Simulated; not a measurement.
Results of a calculation; reference values are marked as such.
Nb+, 40 electrons, occupied as [Kr] 4d4. Code: a radial shooting solver on a logarithmic mesh with Libxc functionals. Model: Dirac Kohn-Sham, PBE, spin-unpolarised, spherical densities, finite nucleus; open shells are shared between the two j in proportion to 2j + 1; Fermi nuclear charge, rms radius 4.324 fm.

Normalised radial functions P(r) = r R(r) (large component), r in bohr:

```
   r/bohr * 4s1/2, o 4p3/2 (the largest magnitude, 0.99, reaches the edge; | marks zero, & curves that meet)
 0.005608                             o   *
 0.008502                             |o   *
  0.01289                             |o    *
  0.01954                             | o   *
  0.02961                             |   &
  0.04453                             *     o
  0.06751                       *     |        o
   0.1023                   *         |       o
   0.1551                        *    | o
   0.2352                    o        |        *
   0.3565               o             |              *
   0.5404                            &|
   0.8126    *                        |                   o
    1.232  *                          |                         o
    1.867                 *           |               o
    2.831                           * |   o
    4.291                             &
    6.505                             &
```

4s1/2: eigenvalue -64.778 eV, 3 radial nodes at r = 0.0458, 0.185, 0.531 bohr, <r> = 1.16 bohr, 90 % of the charge inside 1.69 bohr. 4p3/2: eigenvalue -40.295 eV, 2 radial nodes at r = 0.166, 0.547 bohr, <r> = 1.31 bohr, 90 % of the charge inside 1.96 bohr.

Time and hardware: the run behind this took 0.12 s of wall time on one thread (processor not recorded).
